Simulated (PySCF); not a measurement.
Isomers of C2H11GeNSi.

All values: PBE0/def2-SVPD (PySCF) at PBE0-D3(BJ)/def2-SVP geometries, gas phase, one conformer each. Core orbitals are frozen in the response; Δα² is half the sum of the squared differences of the principal polarisabilities. The calculation is non-relativistic, for germanium too.

(1) Rank by HOMO energy, lowest first.
A. `[CH3:1][CH2:2][N:3]([SiH3:4])[GeH3:5]` with C1–C2–N3–Si4 92°
B. `[CH3:1][SiH:2]([CH3:3])[NH:4][GeH3:5]` with C1–Si2–N4–Ge5 -146°
C. `[CH3:1][N:2]([CH3:3])[SiH2:4][GeH3:5]` with C1–N2–Si4–Ge5 158°
D. `[CH3:1][GeH2:2][CH2:3][SiH2:4][NH2:5]` with C1–Ge2–C3–Si4 62°, Ge2–C3–Si4–N5 53°, C3–Si4–N5–H 72° and -68°
E. `[CH3:1][NH:2][GeH2:3][CH2:4][SiH3:5]` with C1–N2–Ge3–C4 -72°, N2–Ge3–C4–Si5 -37°
F. `[CH3:1][N:2]([CH3:3])[GeH2:4][SiH3:5]` with C1–N2–Ge4–Si5 71°

(2) Rank by HOMO–LUMO gap, lowest first.
A. `[CH3:1][GeH2:2][CH2:3][SiH2:4][NH2:5]` with C1–Ge2–C3–Si4 62°, Ge2–C3–Si4–N5 53°, C3–Si4–N5–H 72° and -68°
B. `[CH3:1][SiH:2]([CH3:3])[NH:4][GeH3:5]` with C1–Si2–N4–Ge5 -146°
C. `[CH3:1][N:2]([CH3:3])[GeH2:4][SiH3:5]` with C1–N2–Ge4–Si5 71°
D. `[CH3:1][CH2:2][Ge@@H:3]([NH2:4])[SiH3:5]` with C1–C2–Ge3–N4 -61°, C2–Ge3–N4–H -59° and 68°
E. `[CH3:1][CH2:2][N:3]([SiH3:4])[GeH3:5]` with C1–C2–N3–Si4 92°
F. `[CH3:1][N:2]([CH3:3])[SiH2:4][GeH3:5]` with C1–N2–Si4–Ge5 158°

## Answers

(1) D (-7.28 eV), B (-6.99 eV), A (-6.77 eV), E (-6.64 eV), C (-6.39 eV), F (-6.09 eV).

(2) C (6.10 eV), F (6.50 eV), E (6.88 eV), D (7.08 eV), B (7.22 eV), A (7.41 eV).

All values together:

| SMILES | μ (D) | HOMO (eV) | LUMO (eV) | α (Å³) | Δα (Å³) | ΔSCF removal energy (eV) |
| --- | --- | --- | --- | --- | --- | --- |
| CCN[SiH2][GeH3] | 1.55 | -6.76 | 0.07 | 14.34 | 3.15 | – |
| CN(C)[SiH2][GeH3] | 1.19 | -6.39 | 0.11 | 14.52 | 4.27 | – |
| C[CH2][Ge@@H]([NH2])[SiH3] | 1.75 | -7.02 | 0.06 | 14.27 | 2.58 | – |
| C[NH][GeH2][CH2][SiH3] | 1.15 | -6.64 | 0.34 | 13.77 | 2.67 | 8.57 |
| CC[N]([SiH3])[GeH3] | 0.88 | -6.77 | 0.11 | 13.59 | 2.31 | – |
| C[CH2][GeH2][NH][SiH3] | 1.06 | -7.05 | 0.06 | 13.54 | 2.44 | – |
| C[SiH](C)[NH][GeH3] | 0.58 | -6.99 | 0.23 | 13.45 | 2.97 | – |
| C[N](C)[GeH2][SiH3] | 0.40 | -6.09 | 0.01 | 14.62 | 3.12 | 7.82 |
| [CH3][GeH2][CH2][SiH2]N | 0.85 | -7.28 | 0.13 | 13.61 | 2.63 | – |

Conformers: `[CH3:1][CH2:2][NH:3][SiH2:4][GeH3:5]` with C1–C2–N3–Si4 83°, C2–N3–Si4–Ge5 49°; `[CH3:1][N:2]([CH3:3])[SiH2:4][GeH3:5]` with C1–N2–Si4–Ge5 158°; `[CH3:1][CH2:2][Ge@@H:3]([NH2:4])[SiH3:5]` with C1–C2–Ge3–N4 -61°, C2–Ge3–N4–H -59° and 68°; `[CH3:1][NH:2][GeH2:3][CH2:4][SiH3:5]` with C1–N2–Ge3–C4 -72°, N2–Ge3–C4–Si5 -37°; `[CH3:1][CH2:2][N:3]([SiH3:4])[GeH3:5]` with C1–C2–N3–Si4 92°; `[CH3:1][CH2:2][GeH2:3][NH:4][SiH3:5]` with C1–C2–Ge3–N4 53°, C2–Ge3–N4–Si5 64°; `[CH3:1][SiH:2]([CH3:3])[NH:4][GeH3:5]` with C1–Si2–N4–Ge5 -146°; `[CH3:1][N:2]([CH3:3])[GeH2:4][SiH3:5]` with C1–N2–Ge4–Si5 71°; `[CH3:1][GeH2:2][CH2:3][SiH2:4][NH2:5]` with C1–Ge2–C3–Si4 62°, Ge2–C3–Si4–N5 53°, C3–Si4–N5–H 72° and -68°.

A dash marks a removal energy that wasn't run or isn't settled.

Cost: 9 timed runs behind this (TDDFT PBE0/def2-SVPD; inputs of 16 atoms) took 35 to 73 s of wall time each (median 48 s), on one thread of Arm Neoverse V1 or Arm Neoverse V2 (where recorded). Some hosts were shared, so the times are rough.
